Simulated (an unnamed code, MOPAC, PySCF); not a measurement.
hexadecafluoro Zn phthalocyanine, neutral singlet in the gas phase. The multiplicity was assumed; other spin states weren't computed.

Cartesian coordinates (Å):
```xyz
57

Zn     0.0000     0.0000    -0.0014
N      2.0104    -0.0004    -0.0006
N      2.4006     2.3995     0.0003
C      2.7987     1.1293     0.0003
C      2.7982    -1.1305    -0.0001
C      4.2038     0.7115     0.0015
C      4.2035    -0.7133     0.0012
C      5.4061     1.4295     0.0029
C      5.4054    -1.4319     0.0023
C      6.6142     0.7052     0.0041
C      6.6139    -0.7081     0.0038
F      5.4513     2.7593     0.0033
F      5.4501    -2.7616     0.0021
F      7.7809     1.3499     0.0056
F      7.7803    -1.3533     0.0050
N      0.0004     2.0104    -0.0005
N     -2.3995     2.4006    -0.0007
C     -1.1293     2.7987    -0.0006
C      1.1305     2.7982    -0.0002
C     -0.7115     4.2038    -0.0004
C      0.7133     4.2035    -0.0003
C     -1.4295     5.4061    -0.0006
C      1.4319     5.4055    -0.0003
C     -0.7052     6.6142    -0.0006
C      0.7081     6.6139    -0.0004
F     -2.7593     5.4513    -0.0007
F      2.7616     5.4501    -0.0002
F     -1.3499     7.7809    -0.0007
F      1.3533     7.7803    -0.0005
N     -2.0104     0.0004    -0.0017
N     -2.4006    -2.3995    -0.0023
C     -2.7987    -1.1293    -0.0021
C     -2.7982     1.1305    -0.0011
C     -4.2038    -0.7115    -0.0018
C     -4.2035     0.7133    -0.0010
C     -5.4061    -1.4295    -0.0019
C     -5.4055     1.4319    -0.0001
C     -6.6142    -0.7052    -0.0011
C     -6.6139     0.7081    -0.0002
F     -5.4513    -2.7593    -0.0027
F     -5.4501     2.7616     0.0008
F     -7.7809    -1.3499    -0.0011
F     -7.7804     1.3533     0.0007
N     -0.0004    -2.0104    -0.0018
N      2.3995    -2.4006    -0.0004
C      1.1293    -2.7987    -0.0011
C     -1.1305    -2.7982    -0.0021
C      0.7115    -4.2038    -0.0009
C     -0.7133    -4.2035    -0.0016
C      1.4295    -5.4061     0.0001
C     -1.4319    -5.4055    -0.0012
C      0.7052    -6.6142     0.0005
C     -0.7081    -6.6139    -0.0001
F      2.7593    -5.4513     0.0008
F     -2.7616    -5.4501    -0.0017
F      1.3499    -7.7809     0.0016
F     -1.3533    -7.7803     0.0003
```
Charge 0, multiplicity 1.

All levels are single points at this geometry (PBE-D3(BJ)/def2-SVP); Pople sets use spherical d functions. Orbital energies aren't observables, and empty levels follow the basis.

```csv
level,HOMO (eV),LUMO (eV),gap (eV),dipole (D),"vertical IE, Delta-SCF (eV)"
B3LYP-D3(BJ)/def2-SVP in the unnamed code,-5.94,-3.88,2.07,0.00,6.99
PBE-D3(BJ)/def2-SVP in the unnamed code,-5.40,-4.10,1.31,0.00,6.79
PBE0-D3(BJ)/def2-SVP in the unnamed code,-6.15,-3.90,2.25,0.00,–
HF/STO-3G in PySCF,-3.35,1.63,4.98,0.00,–
AM1 in MOPAC,-7.78,-3.37,4.42,0.00,–
PM3 in MOPAC,-8.36,-3.58,4.79,0.00,–
PM6 in MOPAC,-8.03,-3.58,4.45,0.00,–
PM7 in MOPAC,-7.99,-3.57,4.42,0.00,–
```

The unnamed code is a quantum-chemistry and plane-wave program.
